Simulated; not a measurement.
All-electron atom: neutral flerovium in [Rn] 5f14 6d10 7s2 7p2 (a chosen configuration; the ground configuration is not known).

Method: Dirac Kohn-Sham, relativistic LDA (MacDonald-Vosko exchange, VWN5 correlation), spin-unpolarised, spherical densities, finite nucleus; open shells fill j = l - 1/2 first; Fermi nuclear charge, rms radius 6.1 fm (estimated from 0.836 A^(1/3) + 0.57 fm); computed with a radial shooting solver on a logarithmic mesh with Libxc functionals.

Energy parts (eV):
| part | energy |
|---|---|
| total | -1348591.44 |
| kinetic | 1951744.57 |
| electron-nucleus | -3764106.99 |
| Hartree | 478507.73 |
| exchange-correlation | -14736.75 |

Orbitals (lengths in bohr, moments of r in powers of bohr; r(90%) holds 90 % of the orbital's charge):
orbital  occ.  eigenvalue (eV)  r(90%)   <1/r>       <r^4>
1s1/2       2        -199047.1  0.0183   193.2   5.697e-08
2s1/2       2        -40807.24  0.0635   52.11   6.734e-06
2p1/2       2        -39834.83  0.0532   52.98   3.458e-06
2p3/2       4        -28070.75  0.0715   29.26  0.00001096
3s1/2       2        -10989.46   0.155   18.17   0.0002434
3p1/2       2        -10501.51   0.147   18.29   0.0001943
3p3/2       4        -7643.147   0.181   11.96   0.0004454
3d3/2       4        -6869.962   0.159   11.87   0.0002659
3d5/2       6        -6388.746   0.168   10.96   0.0003269
4s1/2       2        -3166.044   0.320   7.711    0.004552
4p1/2       2        -2923.330   0.317   7.659    0.004343
4p3/2       4        -2103.107   0.378   5.504    0.008842
4d3/2       4        -1723.882   0.374   5.343    0.008282
4d5/2       6        -1593.033   0.390   5.017    0.009796
4f5/2       6        -1093.062   0.370   4.812    0.007865
4f7/2       8        -1054.144   0.378   4.690    0.008503
5s1/2       2        -835.0309   0.618   3.572     0.06479
5p1/2       2        -724.7625   0.631   3.478     0.06994
5p3/2       4        -485.6396   0.752   2.639      0.1412
5d3/2       4        -324.6254   0.805   2.441      0.1829
5d5/2       6        -290.9573   0.841   2.305      0.2182
5f5/2       6         -99.0587   0.999   1.950      0.4345
5f7/2       8         -91.6831    1.02   1.899      0.4790
6s1/2       2        -157.2339    1.25   1.600       1.081
6p1/2       2        -116.3583    1.34   1.492       1.407
6p3/2       4         -64.3892    1.66   1.131       3.396
6d3/2       4         -17.3808    2.23  0.8733       11.11
6d5/2       6         -13.1007    2.43  0.8042       15.87
7s1/2       2         -13.3244    3.25  0.5826       48.56
7p1/2       2          -5.1386    4.27  0.4567       146.7
7p3/2       0          -1.5885    6.60  0.2982       850.9

The highest occupied level is 7p1/2 at -5.139 eV. Summed over all electrons, <r^2> = 83.79 bohr^2, which gives a Langevin (diamagnetic) susceptibility term of -66.4 x 10^-6 cm^3/mol. The density falls to 0.001 e/bohr^3 at r = 4.46 bohr. The electron density at the nucleus is 4.095e+07 e/bohr^3.

Time and hardware: the run behind this took 0.25 s (wall time) on one thread (processor not recorded).
